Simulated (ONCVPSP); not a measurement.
## Pseudopotential generation for Al: ONCV, PBE, scalar-relativistic.

ONCVPSP 4.0.1 input, shortened (lines: element, Z, core and valence counts, functional; n l f; lmax; l rc ep ncon nbas qcut; lloc lpopt rc5 dvloc0; l nproj debl; icmod fcfact rcfact), PBE, scalar-relativistic:

```
  Al 13.00    3    2        4      upf
    1    0    2.00
    2    0    2.00
    2    1    6.00
    3    0    2.00
    3    1    1.00
    2
    0    2.25    0.00    4    8    2.50
    1    2.25    0.00    4    9    2.90
    2    2.45    0.21    4    7    4.50
    0    5    2.25    0.00
    0    0    1.80
    1    3    3.80
    2    2    3.80
    1    0.65    0.00
```

All-electron outer shells of the reference configuration (PBE, scalar-relativistic, ld1.x):

```
shell  level (eV)  outermost node (bohr)  outermost maximum (bohr)
   2s     -108.17                   0.16                      0.50
   2p      -69.64                      –                      0.43
   3s       -7.75                   0.80                      2.09
   3p       -2.71                   0.82                      2.64
```

Problem. Estimate the cutoffs (Ha) at which the residual kinetic energy of the hardest occupied pseudo-wave falls to 1 and 0.1 mHa per electron.

Solution. 9.9 Ha and 32 Ha. The cutoffs count occupied waves only; projector 2 of the d channel, the hardest unoccupied one, needs 35 Ha at the loose tolerance.

Problem. What does a ghost test show?

Solution. No bound ghost flagged; no localised positive-energy state flagged.

Problem. Which valence shell sets the plane-wave cutoff?

Solution. 3s: 10 Ha for 1 mHa per electron, against 2 Ha for 3p.

Problem. Tests: 3s2 3p0; 3s1 3p0; 3s2 3p0.5; 3s0 3p3. Which has the largest error in its energy relative to the reference configuration, and how large is it?

Solution. 3s0 3p3, with -46 meV (all-electron minus pseudo) on +10.45 eV.

Timing: the ONCVPSP run behind this took 3.2 s (wall time) on one thread (processor not recorded).
